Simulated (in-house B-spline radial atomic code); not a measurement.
# Rf8+: [Rn] 5f8 7p1 7g1 (an excited or competing configuration)

Computed with an all-electron radial atomic-structure program (B-spline basis): Dirac-Hartree-Fock, average of configuration, Fermi nucleus of rms radius 5.95324 fm.

Effective charges: Z_r = [3n² - l(l+1)]/(2<r>) from the radius, Z_e = n√(-2ε) from the energy, and Slater's rules. Values are occupation-weighted means over j. An effective charge above Z reflects the relativistic contraction of the inner shells.

```tsv
shell	electrons	ε (eV)	<r> (bohr)	Z_r	Z_e	Slater
1s	2	-158230	0.01124	133.40	107.84	103.70
2s	2	-31393	0.04624	129.76	96.07	99.85
2p	6	-25602	0.04467	111.94	86.76	99.85
3s	2	-8447.8	0.1213	111.28	74.75	92.75
3p	6	-6839.2	0.1273	98.21	67.26	92.75
3d	10	-5369.9	0.1188	88.38	59.60	82.85
4s	2	-2475.3	0.261	91.94	53.95	76.25
4p	6	-1937.2	0.2835	81.12	47.73	76.25
4d	10	-1388	0.296	70.95	40.40	64.85
4f	14	-895.89	0.2848	63.20	32.46	53.45
5s	2	-728.98	0.5265	71.23	36.60	46.35
5p	6	-547.57	0.5903	61.84	31.72	46.35
5d	10	-350.03	0.6756	51.06	25.36	32.85
6s	2	-230.85	1.065	50.70	24.71	19.45
5f	8	-178.82	0.8178	38.52	18.13	23.55
6p	6	-172.96	1.234	42.97	21.39	19.45
7p	1	-81.148	2.373	30.55	17.10	11.20
7g	1	-25.485	5.866	10.82	9.58	-
```

The least bound orbital is 7g7/2 at -25.48 eV, while the most diffuse is 7g9/2 (<r> = 5.868 bohr against 5.864 bohr): energy order and size order differ. The part-filled 5f shell lies below the filled 6p shell in orbital energy.

Spin-orbit splittings of the orbital energies (j = l + 1/2 above j = l - 1/2 when positive): 2p 7197 eV, 3p 1724 eV, 3d 318.2 eV, 4p 481.9 eV, 4d 83.83 eV, 4f 23.52 eV, 5p 130.2 eV, 5d 20 eV, 5f 3.751 eV, 6p 31.66 eV, 7p 8.404 eV, 7g -0.004418 eV.

For the 1s electron the small component carries 17.1 % of the norm, the zero-frequency Breit interaction raises the level by 794.3 eV, self-energy by 590.1 eV, and vacuum polarisation lowers it by 179.7 eV.

The run behind this needed 3.5 s on one thread (processor not recorded).
